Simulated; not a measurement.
Question: Charge is removed step by step from the 4p level of Rh, starting from [Kr] 4d8 5s1. Method: scalar-relativistic Kohn-Sham, PBE, spin-unpolarised, spherical densities, point nucleus; computed with a radial shooting solver on a logarithmic mesh with Libxc functionals. At the starting occupation the eigenvalue is -50.421 eV. Estimate the energy to remove one whole electron from this level, the eigenvalue at the end, and how far E(n) bends from a straight line.

Answer: Delta-SCF 56.634 eV; final eigenvalue -63.354 eV; the deviation from the straight line is -1.620 eV at 0.5 electron removed, the largest on the grid computed. Slater's transition state (half an electron removed) gives 56.554 eV. Integrating minus the eigenvalue over the occupation (Janak's theorem) gives 56.665 eV. In this scalar-relativistic scheme the density is built from large components alone, so the theorem holds only approximately. The mean slope of the eigenvalue, de/dn, is 12.9 eV per electron.

Run times: 5 timed runs behind this took 0.15 to 0.17 s of wall time each (median 0.16 s), on one thread (processor not recorded).
